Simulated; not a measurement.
Reactions of `N=C(O)[O][InH2]`.

Program: an electronic-structure code. Geometries: PBE0-D4/def2-TZVP. ΔE: electronic, gas phase. CCSD(T)/CBS is the MP2 limit (def2-TZVPP, def2-QZVPP) plus CCSD(T) − MP2 in def2-TZVPP, frozen cores. This one scheme is used for every species. Functionals use def2-TZVPP. Elements past krypton have def2 core potentials. For In outer-core shells are correlated without core-valence functions, which leaves a few kJ/mol of doubt a bond. Each species was taken in one conformer, which may not be the lowest. Close contacts that the SMILES don't draw, and that count in the energies: In···N 2.39 Å in `N[SiH2][NH][InH2]`.

```csv
reaction,CCSD(T)/CBS(def2) (kcal/mol)
`N=C(O)[O][InH2]` + `[NH2][AlH][NH2]` → `N=[C](O)[Al]([NH2])[NH2]` + `[OH][InH2]`,-0.7
`N=C(O)[O][InH2]` + `N[SiH2]N` → `N[SiH2][NH][InH2]` + `N=C(O)O`,0.2
`N=C(O)[O][InH2]` + tert-butylamine → `CC(C)(C)[NH][InH2]` + `N=C(O)O`,?
`N=C(O)[O][InH2]` + `[SiH3]N[SiH3]` → `[SiH3][N]([SiH3])[InH2]` + `N=C(O)O`,3.3
`N=C(O)[O][InH2]` + fluoromethane → `F[CH2][InH2]` + `N=C(O)O`,?
`N=C(O)[O][InH2]` + `OBF` → `FB[O][InH2]` + `N=C(O)O`,-0.8
```

Problem. Fill in the missing values. (Estimate.)

Solution. Computed: `N=C(O)[O][InH2]` + tert-butylamine → `CC(C)(C)[NH][InH2]` + `N=C(O)O`: +8.4 kcal/mol; `N=C(O)[O][InH2]` + fluoromethane → `F[CH2][InH2]` + `N=C(O)O`: +25.2 kcal/mol.

Largest T1 diagnostic: 0.017, for `[OH][InH2]`.

Wall-clock times of runs on species here: PBE0-D4/def2-TZVP vibrational analysis (14 runs), 7.5 s to 5.1 min each. They ran on 2 to 4 threads of various AMD EPYC, Arm Neoverse and Intel Xeon processors (where recorded), plus one NVIDIA H100 GPU for one of the runs. Some shared hosts and GPUs; development build.
